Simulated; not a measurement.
Calculation: frozen-core CCSD(T)/cc-pVTZ // B3LYP-D3(BJ)/def2-TZVP. The geometry is that of the parent before the electron was removed.

Input:
```yaml
crystal:
  periodic: [false, false, false]
  atoms:
    - { symbol: C, position_ang: [2.279593, 0.163558, 1.0373] }
    - { symbol: N, position_ang: [1.169829, 0.083934, 0.654857] }
    - { symbol: C, position_ang: [-0.061545, -0.004415, 0.230503] }
    - { symbol: C, position_ang: [-1.192964, -0.085593, -0.159402] }
    - { symbol: H, position_ang: [-2.194909, -0.157481, -0.504689] }
basis:
  gaussian: { orbitals: cc-pVTZ }
correlation:
  method: ccsd_t
total_charge: 1
magnetization:
  spin_polarized: true
  initial_magnetization: 1
```

Output:

```
WARN dft: RAYON_NUM_THREADS=2 ignored (pool sized by the plan → 2); use --threads N
Functional definition: HF
790 factors; integrals over basis functions are off by at most 1.2e-3 eV
mean field evaluation 1: about -4574.5034 eV, gradient 2.4e1 eV
mean field evaluation 2: about -4574.5095 eV, gradient 2.4e1 eV
mean field evaluation 4: about -4577.1825 eV, gradient 3.8e0 eV
mean field evaluation 8: about -4577.2804 eV, gradient 2.9e-1 eV
mean field evaluation 16: about -4576.4605 eV, gradient 1.3e1 eV
mean field evaluation 32: about -4576.8166 eV, gradient 1.7e-6 eV
mean field evaluation 64: about -4576.8166 eV, gradient 2.0e-2 eV
mean field evaluation 96: about -4573.3602 eV, gradient 1.1e1 eV
mean field evaluation 128: about -4575.8626 eV, gradient 2.0e0 eV
mean field evaluation 160: about -4573.2056 eV, gradient 3.7e-3 eV
mean field evaluation 192: about -4577.2835 eV, gradient 9.2e-2 eV
mean field evaluation 224: about -4571.6965 eV, gradient 4.6e-4 eV
mean field evaluation 256: about -4572.4022 eV, gradient 2.3e0 eV
mean field evaluation 288: about -4571.7610 eV, gradient 1.3e-1 eV
mean field evaluation 320: about -4577.2845 eV, gradient 2.4e-2 eV
mean field evaluation 352: about -4570.5422 eV, gradient 5.8e0 eV
mean field evaluation 384: about -4573.2056 eV, gradient 2.2e-2 eV
mean field -4577.28455061 eV, -168.2121046399 hartree, gradient 1.6e-6 eV, S^2 0.768108; 8 other end points of the search recorded, 0 dependent functions left out
determinant -4577.28455061 eV, -168.2121046399 hartree, with singles and doubles -4593.08568731 eV, -168.7927857035 hartree
determinant -4576.81663714 eV, -168.1949091373 hartree, with singles and doubles -4592.26847901 eV, -168.7627538523 hartree
4 core orbitals not correlated
reference -4577.28455061 eV, -168.2121046399 hartree; 9, 8 occupied and 121, 122 virtual orbitals, 790 factors
second order -14.95657367 eV of doubles, -0.00000000 eV of singles
cycle   1  -15.60654126 eV  change    -1.3e0 eV  update   2.3e-2
cycle   2  -15.65444237 eV  change   -4.8e-2 eV  update   5.5e-3
cycle   3  -15.64839695 eV  change    6.0e-3 eV  update   2.7e-3
cycle   4  -15.65128507 eV  change   -2.9e-3 eV  update   1.8e-3
cycle   5  -15.65284239 eV  change   -1.6e-3 eV  update   1.0e-3
cycle   6  -15.65316109 eV  change   -3.2e-4 eV  update   4.3e-4
cycle   7  -15.65359900 eV  change   -4.4e-4 eV  update   1.4e-4
cycle   8  -15.65370640 eV  change   -1.1e-4 eV  update   5.4e-5
cycle   9  -15.65370192 eV  change    4.5e-6 eV  update   2.2e-5
cycle  10  -15.65369791 eV  change    4.0e-6 eV  update   9.4e-6
perturbative correction -0.86200655 eV, -0.0316781565 hartree
Total energy: -4593.80025507 eV, -168.8190455842 hartree
```

Cost: around 40 core-seconds (rough).
